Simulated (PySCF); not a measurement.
Geometries of 2 isomers of C2H3NSe, from PBE0-D3(BJ)/def2-SVP geometry optimisation, gas phase in PySCF 2.14.0. One conformer each, no zero-point energy, no frequencies.

Question: Which is lower in electronic energy at this level?
A.
```xyz
7
angstrom
N      1.566   -1.643   -0.454
C      0.929   -0.682   -0.351
C      0.120    0.512   -0.201
Se    -1.768    0.135    0.186
H      0.115    1.080   -1.142
H      0.538    1.160    0.582
H     -1.483   -0.531    1.466
```
B.
```xyz
7
angstrom
C     -1.023   -0.008    0.084
Se     0.452   -1.268    0.279
C      1.801   -0.032    0.191
N      2.684    0.722    0.139
H     -0.965    0.492   -0.890
H     -1.936   -0.616    0.140
H     -1.006    0.719    0.904
```

Answer: A. That is `N#CC[SeH]`, 3.2 kcal/mol below the other.

```json
{"SMILES": "N#CC[SeH]", "atoms numbered as above": "[N:1]#[C:2][CH2:3][SeH:4]", "E (Eh)": "-2533.46410", "relative (kcal/mol)": "0.0", "relative (kJ/mol)": "0.0", "dipole (D)": "3.20"}
{"SMILES": "C[Se]C#N", "atoms numbered as above": "[CH3:1][Se:2][C:3]#[N:4]", "E (Eh)": "-2533.45905", "relative (kcal/mol)": "3.2", "relative (kJ/mol)": "13.3", "dipole (D)": "4.19"}
```

Of two timed runs behind this (PBE0-D3(BJ)/def2-SVP geometry optimisation; inputs of 7 atoms), the shorter took 17 s of wall time and the longer 21 s, on one thread (processor not recorded).
